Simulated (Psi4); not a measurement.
HO$_{4}$S, charge -1, singlet, geometry from GFN2-xTB (a gas-phase anion, which may not be bound at this level); PBE/cc-pVDZ run with Psi4.

Starting point, a job that works:

Input for Psi4:
```
memory 2 GB

molecule {
-1 1
O 
S  1 1.667128
O  2 1.461372 1 100.980418
O  2 1.449197 3 114.463225 1 112.926047
O  2 1.450218 4 114.320301 3 -134.344208
H  1 0.950968 2 92.435553 4 -124.269958
}

set {
  basis cc-pvdz
}

energy('pbe')
print_variables()
```

It converges to -699.21980 Eh.

Edit:
```diff
 molecule {
--1 1
+-1 3
 O 
   basis cc-pvdz
+  reference uks
 }
```

What does the program do after this edit?

The multiplicity was typed as 3. The run ends without an error, but with the wrong result: -698.97487 Eh against -699.21980 Eh for the correct input (153.7 kcal/mol).

Edit:
```diff
 O  2 1.449197 3 114.463225 1 112.926047
-O  2 1.450218 4 114.320301 3 -134.344208
+O  2 1.450218 4 1.995266 3 -134.344208
 H  1 0.950968 2 92.435553 4 -124.269958
```

What does the program do after this edit?

The angle in row 5 of the Z-matrix is in radians. The program stops before any SCF cycle: `qcelemental.exceptions.ValidationError: Following atoms are too close: [(3, np.int64(4), np.float64(0.05049232743384725))]`.

Edit:
```diff
 H  1 0.950968 2 92.435553 4 -124.269958
-}
```

What does the program do after this edit?

The molecule block isn't closed. The program stops before any SCF cycle: `SyntaxError: '{' was never closed`.

Edit:
```diff
-energy('pbe')
+energy('pe')
 print_variables()
```

What happens when this is run?

The functional is misspelt as pe. The program stops before any SCF cycle: `psi4.driver.p4util.exceptions.MissingMethodError: Method=pe is not available for any derivative level. Did you mean? hf ep2 mp2 mp3 mp4 mp5 mp6 mp7 mp8 mp9 pbeh pbe0 pbe rpbe wpbe g2`.
